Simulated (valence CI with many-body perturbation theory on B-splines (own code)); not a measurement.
The numbers below are computed, except where a source is named.
## Es²⁸⁺: what each term of the Hamiltonian does

Method: configuration interaction combined with many-body perturbation theory (CI+MBPT): three valence electrons over a frozen Dirac-Fock core [Xe] 4f14, a basis of 9 s, 9 p, 10 d, 8 f, 5 g, 3 h, 1 i functions for each j, with the one-electron correlation potential Σ1 (screened to all orders), the two-electron term Σ2, the three-electron term Σ3, Breit, model QED; selected single and double excitations, second order for the rest (own B-spline code, finite nucleus).

The last digits are not significant, and no measured levels were compared; by estimate large intervals hold to a few tenths of a per cent, small ones and those within an open d or f shell to about a per cent. Only levels of the ground parity were solved; by the run's estimate the other parity begins above the list, which can be wrong where configurations are misplaced.

Each rung adds one term. CI alone is the Dirac-Coulomb CI over the frozen core; QED comes last and gives the full result, which names the levels. Energies are above (5d3/2^3) J=3/2 on the same rung, in cm⁻¹.

Levels are named by their leading jj configuration (3d3/2^4 stands for four electrons in 3d with j = 3/2), which in mixed levels can hold well under half, so a name can repeat and another be missing. Letters in brackets count levels of one name in rising energy.

```csv
Level,CI alone
(5d3/2^2 5d5/2) J=5/2 [a],126886
(5d3/2^2 5d5/2) J=3/2,138604
(5d3/2^2 5d5/2) J=7/2,150030
(5d3/2^2 5d5/2) J=9/2,151422
(5d3/2^2 5d5/2) J=1/2,149936
(5d3/2^2 5d5/2) J=5/2 [b],197272
(5d3/2 5d5/2^2) J=7/2 [a],272849
(5d3/2 5d5/2^2) J=9/2,284137
(5d3/2 5d5/2^2) J=3/2 [a],290885
(5d3/2 5d5/2^2) J=1/2,296838
(5d3/2 5d5/2^2) J=5/2 [a],300934
(5d3/2 5d5/2^2) J=11/2,305722
(5d3/2 5d5/2^2) J=5/2 [b],319403
(5d3/2 5d5/2^2) J=7/2 [b],321824
(5d3/2 5d5/2^2) J=3/2 [b],358731
(5d5/2^3) J=9/2,428633
```

(1) What do these energies become with core correlation, Breit and QED?

(2) How does the ionisation energy move along the ladder, and which term matters most?

## Answers

(1) (5d3/2^2 5d5/2) J=5/2 [a] 127043 (+157); (5d3/2^2 5d5/2) J=3/2 138550 (-54); (5d3/2^2 5d5/2) J=7/2 148642 (-1388); (5d3/2^2 5d5/2) J=9/2 149368 (-2054); (5d3/2^2 5d5/2) J=1/2 149615 (-321); (5d3/2^2 5d5/2) J=5/2 [b] 195513 (-1759); (5d3/2 5d5/2^2) J=7/2 [a] 272972 (+123); (5d3/2 5d5/2^2) J=9/2 283303 (-834); (5d3/2 5d5/2^2) J=3/2 [a] 291513 (+628); (5d3/2 5d5/2^2) J=1/2 297402 (+564); (5d3/2 5d5/2^2) J=5/2 [a] 299610 (-1324); (5d3/2 5d5/2^2) J=11/2 303015 (-2707); (5d3/2 5d5/2^2) J=5/2 [b] 317973 (-1431); (5d3/2 5d5/2^2) J=7/2 [b] 319458 (-2365); (5d3/2 5d5/2^2) J=3/2 [b] 358789 (+57); (5d5/2^3) J=9/2 428662 (+30).

(2) CI alone 822.59, + Σ1 825.02, + Σ2 826.22, + Σ3 826.22, + Breit 825.62, + QED 825.70 eV. The largest step is Σ1, 2.43 eV. NIST lists 824 ± 4 eV (theoretical).

Cost: the calculation behind this needed 80 s on one thread of Arm Neoverse V2. The host was shared, so the time is rough.
